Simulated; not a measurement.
Isomers of C2H2FNSe, relaxed with PBE0-D4/def2-TZVP; electronic energies, one conformer each and not always the lowest. Functionals use def2-TZVPP; CBS adds triple-zeta CCSD(T) − MP2 to the MP2 limit of def2-TZVPP and def2-QZVPP.

Outer-core shells of Se are correlated without core-valence functions. Scalar relativity is left out up to krypton. Spin–orbit coupling is left out.

(1) Order them by energy at frozen-core CCSD(T)/CBS, lowest first. (Estimate.)
A. `FC1=NC[Se]1`
B. `FC1([SeH])C=N1`
C. `FC1N=C[Se]1`

(2) How do B2PLYP, PBE0-D4, MP2/CBS(def2), HF/CBS(def2) place them (kcal/mol, against `FC1=NC[Se]1`)? (An estimate is asked.)

Answers

(1) A (0.0 kcal/mol), C (5.7 kcal/mol), B (27.9 kcal/mol).

(2) Computed: 
```json
{"isomer": "`FC1N=C[Se]1`", "B2PLYP": "6.3", "PBE0-D4": "7.1", "MP2/CBS(def2)": "6.6", "HF/CBS(def2)": "6.3"}
{"isomer": "`FC1([SeH])C=N1`", "B2PLYP": "28.3", "PBE0-D4": "29.0", "MP2/CBS(def2)": "28.6", "HF/CBS(def2)": "25.1"}
```

Wall-clock times of runs on species here: PBE0-D4/def2-TZVP vibrational analysis (2 runs), 86 s to 2.1 min each. They ran on 4 threads of Intel Xeon Platinum 8488C (where recorded). Some shared hosts; development build.
